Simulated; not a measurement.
The numbers below are computed, except where a source is named.
Problem. Neutral bohrium: order these configurations by energy. Level of theory: scalar-relativistic Kohn-Sham, PBE, spin-polarised, spherical densities, finite nucleus; Fermi nuclear charge, rms radius of each element as measured or else 0.836 A^(1/3) + 0.57 fm (a radial shooting solver on a logarithmic mesh with Libxc functionals). Open shells are filled with parallel spins first. [Rn] 5f14 6d4 7s2 7p1; [Rn] 5f14 6d5 7s1 7p1; [Rn] 5f14 6d5 7s2; [Rn] 5f14 6d6 7s1.

Solution. From the lowest, in eV above it: [Rn] 5f14 6d5 7s2 0.000; [Rn] 5f14 6d6 7s1 3.166; [Rn] 5f14 6d5 7s1 7p1 4.150; [Rn] 5f14 6d4 7s2 7p1 4.588.

Run times: 4 timed runs behind this needed 0.5 to 5.3 s of wall time each, on one thread (processor not recorded).
